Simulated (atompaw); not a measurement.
PBEsol PAW (atompaw) dataset for plutonium, scalar-relativistic all-electron reference.

| Property | Result |
| --- | --- |
| Element | Pu |
| Generator | atompaw 4.2.0.5 |
| Type | PAW |
| Functional | PBEsol |
| Relativity | scalar-relativistic |
| Frozen core | [Xe] 4f14 5d10 |
| Valence charge | 16 |
| Reference configuration | 5f5 6s2 6p6 6d0 7s0 7p0 (charge +3) |
| Partial waves | 6s (bound): rc 2.30 bohr; 7s (bound, empty): rc 2.35 bohr; 6p (bound): rc 2.45 bohr; 7p (bound, empty): rc 2.45 bohr; 6d (bound, empty): rc 2.25 bohr; 6d channel at 2.5 Ry: rc 2.25 bohr; 5f (bound): rc 1.00 bohr; 5f channel at -1.25 Ry: rc 2.45 bohr |
| Local potential | vpsmatchnc scheme with l = 4 at 0.5 Ry, radius 2.05 bohr |
| Core correction | smooth core density matched at 1.55 bohr |
| Augmentation charge | sinc compensation charge, radius 2.10 bohr; PAW radius 2.45 bohr; waves and projectors: custom rrkj gramschmidtortho |

**Question.** Does the generator finish with these settings?

**Answer.** No. atompaw 4.2.0.5 stopped with "atompaw: The overlap operator has at least one negative eigenvalue!": the overlap operator built from these waves and projectors is not positive definite.

The atompaw run behind this lasted 8.2 s of wall time on one thread (processor not recorded).
